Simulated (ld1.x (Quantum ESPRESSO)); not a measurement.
# N (Z = 7) ultrasoft: all-electron and pseudo phase curves

ld1.x (Quantum ESPRESSO) 7.5 input, shortened:

```
&input
   title='N', zed=7., rel=2, dft='PZ', iswitch=3,
   config='[He] 2s2 2p3 3d-2', rel_dist='average'
 /
 &inputp
   pseudotype=3, tm=.true., lloc=-1, rcloc=0.65,
   nlcc=.true., new_core_ps=.true.,
   which_augfun='PSQ', rmatch_augfun_nc=.true.
 /
6
2S  1  0   2.00   0.00  0.55  0.70  0.0
2S  1  0   0.00  -0.95  0.55  0.70  0.0
2P  2  1   3.00   0.00  1.45  1.95  0.0
2P  2  1   0.00   3.75  1.45  1.95  0.0
3D  3  2  -2.00   0.10  1.45  1.65  0.0
3D  3  2  -2.00   0.80  1.45  1.65  0.0
 &test
   configts(1)='2s2 2p3'
 /
```

Open shells are filled in proportion to 2j + 1 (rel_dist='average').

The phase is arctan(r·u′/u) with u = r·R(r), unwrapped; energies in Ry, scanned from -3 to 5 Ry. A pole is an energy at which the radial function vanishes at the test radius. The pseudo phase is shifted by a multiple of π to meet the all-electron one at the reference energy, and phase errors are pseudo minus all-electron; the curves can meet again beyond the range given. Levels narrower than the energy grid can be missing from the lists of poles.

```csv
channel,radius (bohr),reference energy (Ry),"poles, all-electron","poles, pseudo",unbroken range about the reference energy with phases within 0.05 rad,phase error 1 Ry above the reference energy (rad)
s,2.14,-1.35,-0.80,-0.80,the whole range,-0.000
p1/2,2.14,-0.53,0.05,0.05,the whole range,-0.002
p3/2,2.14,-0.53,0.06,0.05,the whole range,-0.002
d3/2,2.14,0.10,4.73,4.68,the whole range,+0.000
d5/2,2.14,0.10,4.73,4.68,the whole range,-0.000
```

Note: ghost state, extra bound levels that the all-electron valence spectrum of the same l lacks: s at -155.8 eV (d3/2, d5/2 not tested). A true bound ghost makes a file unfit for plane-wave use. Its overlap operator is not positive definite in a basis up to 400 Ry (lowest eigenvalue d3/2 -167.31, d5/2 -197.52), so the file is unfit for use: the generalised eigenproblem breaks down once the basis is large enough, and its test numbers describe a broken file.

Phases in the s channel:

| E (Ry) | all-electron | pseudo |
| --- | --- | --- |
| -3.00 | 1.212 | 1.212 |
| -2.52 | 1.120 | 1.120 |
| -2.04 | 0.872 | 0.872 |
| -1.56 | -0.444 | -0.444 |
| -1.08 | -1.429 | -1.429 |
| -0.60 | -1.635 | -1.635 |
| -0.12 | -1.734 | -1.734 |
| 0.36 | -1.811 | -1.811 |
| 0.84 | -1.892 | -1.892 |
| 1.32 | -1.997 | -1.997 |
| 1.80 | -2.163 | -2.163 |
| 2.28 | -2.476 | -2.476 |
| 2.76 | -3.093 | -3.092 |
| 3.24 | -3.792 | -3.792 |
| 3.72 | -4.178 | -4.178 |
| 4.20 | -4.370 | -4.370 |
| 4.68 | -4.479 | -4.479 |

The calculation behind this needed 1.4 s of wall time on one thread (processor not recorded).
